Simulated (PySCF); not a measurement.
The geometry has D5d symmetry (within 0.05 Å) and had no frequency check at the DFT level, so a distortion to lower symmetry isn't ruled out.

Delta-SCF ions had no search for a lower state. Excitations are Tamm–Dancoff values on a coarser integration grid. The basis has no diffuse functions, so Rydberg states are missing or too high.

1,12-H2-para-carborane (charge 0, multiplicity 1)

Level of theory: PBE0-D3(BJ)/def2-SVP (PySCF 2.14.0).

The HOMO is -9.15 eV and the dipole moment is 0.00 D. The LUMO is -0.10 eV and the HOMO–LUMO gap is 9.05 eV. The S1 excitation (TDA) is 7.75 eV and the S1 oscillator strength is 0.000. The vertical ionisation energy (Delta-SCF) comes out as 10.83 eV and the total energy is -9021.20 eV. The cost is roughly 8 core-minutes.

Bond lengths (Å): C1–B2 1.696, C1–B5 1.696, C1–B6 1.696, C1–B7 1.696, C1–B12 1.696, C1–H13 1.090, B2–B5 1.776, B2–B6 1.776, B2–B10 1.767, B2–B11 1.767, B2–H14 1.196, B3–B4 1.776, B3–B7 1.767, B3–C8 1.696, B3–B9 1.776, B3–B12 1.767, B3–H15 1.196, B4–B6 1.767, B4–B7 1.767, B4–C8 1.696, B4–B11 1.776, B4–H16 1.196, B5–B9 1.767, B5–B10 1.767, B5–B12 1.776, B5–H17 1.196, B6–B7 1.776, B6–B11 1.767, B6–H18 1.196, B7–B12 1.776, B7–H19 1.196, C8–B9 1.696, C8–B10 1.696, C8–B11 1.696, C8–H20 1.090, B9–B10 1.776, B9–B12 1.767, B9–H21 1.196, B10–B11 1.776, B10–H22 1.196, B11–H23 1.196, B12–H24 1.196. Bond angles (°): B2–C1–B5 63.1, B2–C1–B6 63.1, B2–C1–B7 115.8, B2–C1–B12 115.8, B2–C1–H13 117.1, B5–C1–B6 115.8, B5–C1–B7 115.8, B5–C1–B12 63.1, B5–C1–H13 117.1, B6–C1–B7 63.1, B6–C1–B12 115.8, B6–C1–H13 117.1, B7–C1–B12 63.1, B7–C1–H13 117.1, B12–C1–H13 117.1, C1–B2–B5 58.4, C1–B2–B6 58.4, C1–B2–B10 103.9, C1–B2–B11 103.9, C1–B2–H14 121.0, B5–B2–B6 108.0, B5–B2–B10 59.8, B5–B2–B11 108.1, B5–B2–H14 119.9, B6–B2–B10 108.1, B6–B2–B11 59.8, B6–B2–H14 119.9, B10–B2–B11 60.3, B10–B2–H14 126.0, B11–B2–H14 126.0, B4–B3–B7 59.8, B4–B3–C8 58.4, B4–B3–B9 108.0, B4–B3–B12 108.1, B4–B3–H15 119.9, B7–B3–C8 103.9, B7–B3–B9 108.1, B7–B3–B12 60.3, B7–B3–H15 126.0, C8–B3–B9 58.4, C8–B3–B12 103.9, C8–B3–H15 121.0, B9–B3–B12 59.8, B9–B3–H15 119.9, B12–B3–H15 126.0, B3–B4–B6 108.1, B3–B4–B7 59.8, B3–B4–C8 58.4, B3–B4–B11 108.0, B3–B4–H16 119.9, B6–B4–B7 60.3, B6–B4–C8 103.9, B6–B4–B11 59.8, B6–B4–H16 126.0, B7–B4–C8 103.9, B7–B4–B11 108.1, B7–B4–H16 126.0, C8–B4–B11 58.4, C8–B4–H16 121.0, B11–B4–H16 119.9, C1–B5–B2 58.4, C1–B5–B9 103.9, C1–B5–B10 103.9, C1–B5–B12 58.4, C1–B5–H17 121.0, B2–B5–B9 108.1, B2–B5–B10 59.8, B2–B5–B12 108.0, B2–B5–H17 119.9, B9–B5–B10 60.3, B9–B5–B12 59.8, B9–B5–H17 126.0, B10–B5–B12 108.1, B10–B5–H17 126.0, B12–B5–H17 119.9, C1–B6–B2 58.4, C1–B6–B4 103.9, C1–B6–B7 58.4, C1–B6–B11 103.9, C1–B6–H18 121.0, B2–B6–B4 108.1, B2–B6–B7 108.0, B2–B6–B11 59.8, B2–B6–H18 119.9, B4–B6–B7 59.8, B4–B6–B11 60.3, B4–B6–H18 126.0, B7–B6–B11 108.1, B7–B6–H18 119.9, B11–B6–H18 126.0, C1–B7–B3 103.9, C1–B7–B4 103.9, C1–B7–B6 58.4, C1–B7–B12 58.4, C1–B7–H19 121.0, B3–B7–B4 60.3, B3–B7–B6 108.1, B3–B7–B12 59.8, B3–B7–H19 126.0, B4–B7–B6 59.8, B4–B7–B12 108.1, B4–B7–H19 126.0, B6–B7–B12 108.0, B6–B7–H19 119.9, B12–B7–H19 119.9, B3–C8–B4 63.1, B3–C8–B9 63.1, B3–C8–B10 115.8, B3–C8–B11 115.8, B3–C8–H20 117.1, B4–C8–B9 115.8, B4–C8–B10 115.8, B4–C8–B11 63.1, B4–C8–H20 117.1, B9–C8–B10 63.1, B9–C8–B11 115.8, B9–C8–H20 117.1, B10–C8–B11 63.1, B10–C8–H20 117.1, B11–C8–H20 117.1, B3–B9–B5 108.1, B3–B9–C8 58.4, B3–B9–B10 108.0, B3–B9–B12 59.8, B3–B9–H21 119.9, B5–B9–C8 103.9, B5–B9–B10 59.8, B5–B9–B12 60.3, B5–B9–H21 126.0, C8–B9–B10 58.4, C8–B9–B12 103.9, C8–B9–H21 121.0, B10–B9–B12 108.1, B10–B9–H21 119.9, B12–B9–H21 126.0, B2–B10–B5 60.3, B2–B10–C8 103.9, B2–B10–B9 108.1, B2–B10–B11 59.8, B2–B10–H22 126.0, B5–B10–C8 103.9, B5–B10–B9 59.8, B5–B10–B11 108.1, B5–B10–H22 126.0, C8–B10–B9 58.4, C8–B10–B11 58.4, C8–B10–H22 121.0, B9–B10–B11 108.0, B9–B10–H22 119.9, B11–B10–H22 119.9, B2–B11–B4 108.1, B2–B11–B6 60.3, B2–B11–C8 103.9, B2–B11–B10 59.8, B2–B11–H23 126.0, B4–B11–B6 59.8, B4–B11–C8 58.4, B4–B11–B10 108.0, B4–B11–H23 119.9, B6–B11–C8 103.9, B6–B11–B10 108.1, B6–B11–H23 126.0, C8–B11–B10 58.4, C8–B11–H23 121.0, B10–B11–H23 119.9, C1–B12–B3 103.9, C1–B12–B5 58.4, C1–B12–B7 58.4, C1–B12–B9 103.9, C1–B12–H24 121.0, B3–B12–B5 108.1, B3–B12–B7 59.8, B3–B12–B9 60.3, B3–B12–H24 126.0, B5–B12–B7 108.0, B5–B12–B9 59.8, B5–B12–H24 119.9, B7–B12–B9 108.1, B7–B12–H24 119.9, B9–B12–H24 126.0.
